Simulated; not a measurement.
## A barrier at the coupled-cluster level

Start structure (CH6BClF2Si, closed shell), relaxed at PBE0-D4/def2-TZVP:

B1  (-0.891, 0.140, -1.254)
C2  (0.244, -0.599, -2.016)
F3  (-2.143, -0.284, -1.268)
F4  (-0.679, 1.280, -0.605)
Si5  (0.417, 0.479, 2.420)
Cl6  (-0.153, -1.298, 1.541)
H7  (1.492, 1.079, 1.600)
H8  (-0.763, 1.367, 2.491)
H9  (0.916, 0.161, 3.778)
H10  (0.240, -0.274, -3.063)
H11  (0.089, -1.679, -2.018)
H12  (1.229, -0.373, -1.607)
(Å)

The step: CH₃BF₂ ([CH3][B]([F])[F]) + SiH₃Cl ([SiH3][Cl]) → BClF₂ ([F][B]([F])[Cl]) + CH₆Si ([CH3][SiH3]); bonds formed: B1–Cl6, C2–Si5; bonds broken: B1–C2, Si5–Cl6. Basis: def2-TZVPP and def2-QZVPP; cores frozen in the correlated methods. Extrapolation: Hartree–Fock as exp(−7.88 √X), correlation as X^−2.97. Energies below are by CCSD(T) at an estimated basis limit (MP2 extrapolated from triple and quadruple zeta, plus CCSD(T) − MP2 in triple zeta).

(1) What are the electronic barrier and the energy of the step, from the start structure to the end structure? (An estimate is asked for; the value comes from the calculation.)

The T1 diagnostic stays at or below 0.012.

## Answers

(1) The calculation gives: Barrier 2.366 eV; step energy 0.422 eV (uphill); reverse barrier, their difference, 1.943 eV. Barrier and step energy count from the start structure, the reverse barrier from the end structure.

The saddle point: One imaginary mode of 273i cm⁻¹.
| pair | start (Å) | saddle (Å) | end (Å) |
| --- | --- | --- | --- |
| B1–Cl6 | 3.23 | 1.93 | 1.74 |
| C2–Si5 | 4.57 | 2.21 | 1.87 |
| B1–C2 | 1.55 | 1.72 | 3.45 |
| Si5–Cl6 | 2.06 | 2.59 | 4.30 |

Zero-point energy (harmonic, PBE0-D4): ZPE is 1.989 eV at the start and 2.011 eV at the saddle, so the barrier goes from 2.366 to 2.388 eV.

Ligand swaps between two centres remove the fluorinated layer in thermal atomic layer etching, and scramble precursors in the gas phase.

Labels in which every atom is bracketed show which atoms are joined, not bond orders.

For scale, one of the runs: CCSD(T)/def2-TZVPP, 292 basis functions, launched by `dft run in.yaml --threads 8 --pin off --events-out ev --progress --plain --max-ram 19148MiB`. Time: 3.8 min of wall clock on 8 CPU threads of an Arm Neoverse V2; the host was shared. Peak host memory: 9.5 GiB.
